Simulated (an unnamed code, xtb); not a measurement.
One start relaxed at several levels (xtb for GFN2-xTB, else the unnamed code in def2-TZVPD; the unnamed code runs restricted): [SiF3Cl2]−, start shape: trigonal bipyramidal, trans Cl/Cl.

```xyz
6

Si     0.0000     0.0000     0.0000
Cl     0.6899     1.4624     1.5393
Cl    -0.6899    -1.4624    -1.5393
F     -0.0929     1.2954    -1.1890
F     -1.4016    -0.3850     0.9939
F      1.4945    -0.9104     0.1951
```
Charge -1, spin multiplicity 1.

Bonds are judged by distance (1.2 times the sum of covalent radii, 1.32 for bridging hydrogen, 1.5 where pieces are held stiffly; atoms across a flat four-ring of two O, N, S or halogen bridges, and doubly bridged s-block atoms, are not joined).

```csv
level,first stationary point,lowering from it (kcal/mol),final structure,point group,Cl–Si bonds (Å),F–Si bonds (Å),lowest mode (cm⁻¹),"rough cost (core-s, shared machine)"
GFN2-xTB,minimum,0.0,"same bonds, trigonal bipyramidal, trans Cl/Cl",D3h,2.159,1.622,31,-
PBE-D3(BJ),minimum,0.0,"same bonds, trigonal bipyramidal, trans Cl/Cl",D3h,2.237,1.625,107,100
```

GFN2-xTB: Another start of this set ends 7.16 kcal/mol lower at this level (trigonal bipyramidal, trans F/F; that end against this one: Cl–Si 2.09 against 2.16 Å; F–Si 1.63/1.67 against 1.62 Å; sorted bond angles differing by up to 63°; C2v).
